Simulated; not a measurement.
Reactions of `O[Si](O)(O)[O][AlH2]`.

Computed with an electronic-structure code on PBE0-D4/def2-TZVP structures; ΔE is electronic, products minus reactants. CCSD(T)/CBS adds triple-zeta CCSD(T) − MP2 to the extrapolated MP2 energy (def2 sets, frozen cores). This one scheme is used for every species. Functionals use def2-TZVPP. For Ga, Ti outer-core shells are correlated without core-valence functions, which leaves a few kJ/mol of doubt a bond. Scalar relativity is left out up to krypton. Each species was taken in one conformer, which may not be the lowest. Close contacts that the SMILES don't draw, and that count in the energies: Ga···O 2.20 Å in `O[Si](O)(O)[O][GaH2]`.

```csv
reaction,CCSD(T)/CBS(def2) (kJ/mol)
`O[Si](O)(O)[O][AlH2]` + `N[SiH2]S` → `N[SiH2][S][AlH2]` + `O[Si](O)(O)O`,31
`O[Si](O)(O)[O][AlH2]` + `C[SiH2]B[SiH3]` → `C[SiH2][B]([AlH2])[SiH3]` + `O[Si](O)(O)O`,?
`O[Si](O)(O)[O][AlH2]` + `NC(O)=S` → `NC(=S)[O][AlH2]` + `O[Si](O)(O)O`,53
`O[Si](O)(O)[O][AlH2]` + `C[O][Ti]([OH])([O]C)[O]C` → `C[O][Ti]([O]C)([O]C)[O][Si](O)(O)O` + `[OH][AlH2]`,-12
`O[Si](O)(O)[O][AlH2]` + `C=C(F)F` → `FC(F)=[CH][AlH2]` + `O[Si](O)(O)O`,?
`O[Si](O)(O)[O][AlH2]` + `C=CS` → `C=CS[Si](O)(O)O` + `[OH][AlH2]`,79
`O[Si](O)(O)[O][AlH2]` + `[OH][GaH2]` → `O[Si](O)(O)[O][GaH2]` + `[OH][AlH2]`,-6
`O[Si](O)(O)[O][AlH2]` + CH₃OH → `CO[Si](O)(O)O` + `[OH][AlH2]`,?
`O[Si](O)(O)[O][AlH2]` + `O[SiH2]O` → `O[SiH](O)[AlH2]` + `O[Si](O)(O)O`,190
`O[Si](O)(O)[O][AlH2]` + `NC#C[SiH3]` → `[AlH2][NH]C#C[SiH3]` + `O[Si](O)(O)O`,52
```

Fill in the missing values. (An estimate is asked.)

The program gave: `O[Si](O)(O)[O][AlH2]` + `C[SiH2]B[SiH3]` → `C[SiH2][B]([AlH2])[SiH3]` + `O[Si](O)(O)O`: +161.8 kJ/mol; `O[Si](O)(O)[O][AlH2]` + `C=C(F)F` → `FC(F)=[CH][AlH2]` + `O[Si](O)(O)O`: +133.5 kJ/mol; `O[Si](O)(O)[O][AlH2]` + CH₃OH → `CO[Si](O)(O)O` + `[OH][AlH2]`: +28.8 kJ/mol.

Largest T1 diagnostic: 0.022, for `C[O][Ti]([OH])([O]C)[O]C`.

Wall times of runs on species here (5 to 24 atoms): PBE0-D4/def2-TZVPP single point (23 runs), 0.7 to 14 s each on 2 to 11 threads, plus one NVIDIA H100 GPU for 4 of the runs; PBE0-D4/def2-TZVP vibrational analysis (17 runs), 20 s to 6 min each on 2 to 4 threads, plus one NVIDIA H100 GPU for one of the runs. They ran on various AMD EPYC, Arm Neoverse and Intel Xeon processors (where recorded). Some hosts and some GPUs were shared, and the program was a development build.
